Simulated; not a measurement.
W(C6H5CF3)(CO)3 (C₁₀H₅F₃O₃W). Charge 0, multiplicity 1. Geometry PBE-D4/def2-SVP.

```xyz
22

W     0.672    0.349    0.646
C    -0.716   -0.377   -1.113
C    -0.487   -0.281   -2.601
F     0.626   -0.951   -2.975
F    -0.365    1.004   -3.003
F    -1.528   -0.818   -3.288
C    -1.388    0.677   -0.411
C    -1.687    0.552    0.980
C    -1.216   -0.593    1.692
C    -0.563   -1.667    1.008
C    -0.272   -1.529   -0.382
H    -1.686    1.580   -0.960
H    -2.207    1.362    1.508
H    -1.387   -0.666    2.775
H    -0.224   -2.554    1.557
H     0.284   -2.316   -0.909
C     1.500    0.723    2.424
O     1.949    0.923    3.483
C     1.221    2.191    0.114
O     1.495    3.273   -0.227
C     2.475   -0.247    0.036
O     3.505   -0.635   -0.353
```

In the def2 sets W takes a core potential; there is no spin–orbit coupling. LC-ωPBE has ω = 0.4 bohr⁻¹. Single mean-field runs in def2-TZVP are fitted with def2-universal-jkfit.

Task: Estimate the orbital energies around the gap (eV) with PBE-D4/def2-SVP, r2SCAN-D4/def2-TZVP, PBE0-D4/def2-SVP, r2SCAN0-D4/def2-TZVP, LC-ωPBE/def2-TZVP.

Result: 
```
orbital  PBE-D4/def2-SVP  r2SCAN-D4/def2-TZVP  PBE0-D4/def2-SVP  r2SCAN0-D4/def2-TZVP  LC-ωPBE/def2-TZVP
 HOMO−5            -9.36                -9.93            -11.20                -11.48             -13.97
 HOMO−4            -8.57                -8.95             -9.86                -10.06             -12.50
 HOMO−3            -8.50                -8.90             -9.83                -10.04             -12.47
 HOMO−2            -5.61                -5.83             -6.52                 -6.64              -8.58
 HOMO−1            -5.54                -5.75             -6.49                 -6.61              -8.50
   HOMO            -5.52                -5.74             -6.42                 -6.55              -8.43
   LUMO            -2.82                -2.85             -2.14                 -2.14              -0.23
 LUMO+1            -2.66                -2.68             -1.95                 -1.95              -0.02
 LUMO+2            -1.43                -1.35             -0.53                 -0.47               1.62
 LUMO+3            -1.41                -1.33             -0.51                 -0.44               1.65
 LUMO+4            -0.89                -0.75              0.14                  0.20               2.08
 LUMO+5            -0.72                -0.59              0.18                  0.28               2.52
```

Wall time of the runs with 22 atoms in the input: PBE-D4/def2-SVP single point, 2.6 s; PBE0-D4/def2-SVP single point, 3.2 s; r2SCAN-D4/def2-TZVP single point, 3.7 s; LC-wPBE/def2-TZVP single point, 4.7 s; r2SCAN0-D4/def2-TZVP single point, 4.8 s. They ran on one NVIDIA H100 GPU, with 2 threads of AMD EPYC 7R13. Launch command: `dft run in.yaml --threads 2 --pin off --events-out ev --progress --plain --max-ram 22528MiB --backend cuda --devices 0, --max-vram 18GiB`. This isn't a like-for-like benchmark. The hosts and some GPUs were shared with other jobs. The program was a development build.
